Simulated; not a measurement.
Gas-phase electronic energies from the program, PBE0-D4/def2-TZVP geometries. CCSD(T)/CBS adds triple-zeta CCSD(T) − MP2 to the extrapolated MP2 energy (def2 sets, frozen cores). DFT in def2-TZVPP. One conformer a species, not always the lowest.

Reaction (formal exchange of groups at the Si–N bond): `F[SiH2]N[SiH2]Cl` + `CC(N)=O` → `NC(=O)[SiH2]F` + `CN[SiH2]Cl`

Is it downhill or uphill in electronic energy at CCSD(T)/CBS, and by how much? (Estimate.)

The program gave: Uphill: ΔE = +1.54 eV.

What do these levels give: revPBE-D4, BLYP-D4, r2SCANh-D4, CAM-B3LYP-D4, HF/def2-TZVPP, SCS-MP2/def2-QZVPP? (Estimate.)

The program gave: revPBE-D4 1.33, BLYP-D4 1.35, r2SCANh-D4 1.54, CAM-B3LYP-D4 1.51, HF/def2-TZVPP 1.66, SCS-MP2/def2-QZVPP 1.56 eV.

Largest T1 diagnostic among the species: 0.015.

At CCSD(T), def2-SVP lies −0.11 eV from the extrapolated value and def2-TZVPP −0.00 eV. Leaving LDA and LC-ωPBE aside and taking each functional with its dispersion term where it has one, the values, not all of them listed here, spread over 0.24 eV, from revPBE-D4 to BHLYP-D4. LDA lies +0.07 eV from PBE without D4. In def2-TZVPP, CCSD(T) changes the Hartree–Fock value by −0.12 eV (the triples alone add −0.03 eV) and MP2 changes it by −0.08 eV.

Wall times of runs on species here (9 to 10 atoms): revPBE-D4/def2-TZVPP single point (4 runs), 1.1 to 3.3 s each; PBE0-D4/def2-TZVP vibrational analysis (4 runs), 54 s to 3.2 min each. They ran on 2 to 4 threads of Arm Neoverse V1 (where recorded). Some hosts were shared, so the times are rough. The program was a development build.
